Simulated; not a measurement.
Consider the formal exchange of groups at the Al–C bond: `[CH3][AlH][NH]C[SiH3]` + `C=C(S)I` → `[SiH3]C[NH][AlH][SH]` + `C=C(C)I`.

Isolated molecules relaxed with PBE0-D4/def2-TZVP; ΔE leaves out vibrations. CBS: MP2 limit from def2 TZ/QZ plus the TZ coupled-cluster correction, frozen cores. DFT in def2-TZVPP. B3LYP here is the variant with VWN-RPA as its local correlation; programs differ in this. Elements past krypton have def2 core potentials. For I outer-core shells are correlated without core-valence functions, which leaves a few kJ/mol of doubt a bond. Each species was taken in one conformer, which may not be the lowest.

| level | ΔE (kJ/mol) | difference from CCSD(T)/CBS |
| --- | --- | --- |
| PBE-D4 | -123.2 | 11.3 |
| r2SCAN-D4 | -131.0 | 3.5 |
| PBE0-D4 | -131.6 | 2.9 |
| B3LYP-D4 | -129.3 | 5.2 |
| ωB97X-V | -133.7 | 0.8 |
| ωB97M-V | -131.4 | 3.1 |
| B2PLYP | -131.4 | 3.1 |
| PBE | -122.7 | 11.8 |
| r2SCAN | -130.6 | 3.9 |
| PBE0 | -131.0 | 3.5 |
| B3LYP | -128.8 | 5.7 |
| HF/def2-TZVPP | -150.8 | -16.3 |
| MP2/def2-TZVPP | -134.4 | 0.1 |
| SCS-MP2/def2-TZVPP | -134.6 | -0.1 |
| CCSD/def2-TZVPP | -138.7 | -4.2 |
| CCSD(T)/def2-TZVPP | -135.9 | -1.4 |
| HF/def2-QZVPP | -149.8 | -15.3 |
| MP2/def2-QZVPP | -133.3 | 1.2 |
| SCS-MP2/def2-QZVPP | -134.0 | 0.5 |
| HF/CBS(def2) | -149.7 | -15.2 |
| MP2/CBS(def2) | -133.0 | 1.5 |
| CCSD/CBS(def2) | -137.3 | -2.8 |
| CCSD(T)/CBS | -134.5 | 0 |

Largest T1 diagnostic among the species: 0.012.

From PBE to PBE0 (25 % exact exchange), in def2-TZVPP and without D4, ΔE moves by −8.3 kJ/mol. In def2-TZVPP, CCSD(T) changes the Hartree–Fock value by +14.9 kJ/mol (the triples alone add +2.8 kJ/mol) and MP2 changes it by +16.4 kJ/mol.

CCSD(T)/CBS has its own doubt, a few kJ/mol and more with outer-core shells, so smaller differences from it don't rank the levels.

Wall-clock times of runs on species here (7 to 15 atoms): PBE-D4/def2-TZVPP single point (4 runs), 1.9 to 3.7 s each; B3LYP-D4/def2-TZVPP single point (4 runs), 3.5 to 8 s each; wB97X-V/def2-TZVPP single point (4 runs), 5.5 to 12 s each; wB97M-V/def2-TZVPP single point (4 runs), 8 to 18 s each; PBE0-D4/def2-TZVP relaxation (4 runs), 18 to 80 s each; CCSD(T)/def2-TZVPP single point (4 runs), 1.9 to 4.8 min each. They ran on 2 to 4 threads of various Arm Neoverse and Intel Xeon processors. The hosts were shared with other jobs. The program was a development build.
